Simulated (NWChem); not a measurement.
|  | SMILES | formula | geometry optimised at |
|---|---|---|---|
| A | C#C[SiH2][SiH2]F | C2H5FSi2 | PBE0/def2-SVP |
| B | F[Si@H](C#C)[SiH3] | C2H5FSi2 | PBE0/def2-SVP |
| C | O=C1N=CC=N1 | C3H2N2O | PBE0/def2-SVP |
| D | FB(N)CC | C2H7BFN | B3LYP/6-31G* (spherical d) |

Question: Rank by dipole moment, lowest first, as NWChem gives it at B3LYP/def2-TZVP. Flexible species stand in one conformer each, which need not be the lowest.

Answer: A (1.28 D), B (1.74 D), D (2.19 D), C (4.92 D)
